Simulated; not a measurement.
Final energies of CuS in kcal/mol relative to the state "doublet", each level at its own relaxed geometry (unnamed code in def2-TZVP; the program runs unrestricted). These are local relaxations, not a global search.

The multiplicity alone is fixed; the levels may sit in different spatial states of the open shells. CCSD(T) was run as well and is left out as doubtful (T1 = 0.056).

The structure taken as zero, at PBE0/def2-TZVP:

```xyz
2

Cu     0.0234     0.0437    -1.0410
S     -0.0234    -0.0437     1.0410
```
Charge 0, spin multiplicity 2.

| state | ends at PBE0 as | PBE | r2SCAN | B3LYP (VWN5) | PBE0 |
|---|---|---|---|---|---|
| quartet | bonds of the start (C∞v) | 37.9 | 36.1 | 43.0 | (withheld) |
| doublet | bonds of the start (C∞v) | 0.0 | 0.0 | 0.0 | 0.0 |

Estimate the withheld PBE0 energies.


- quartet, PBE0: 44.5
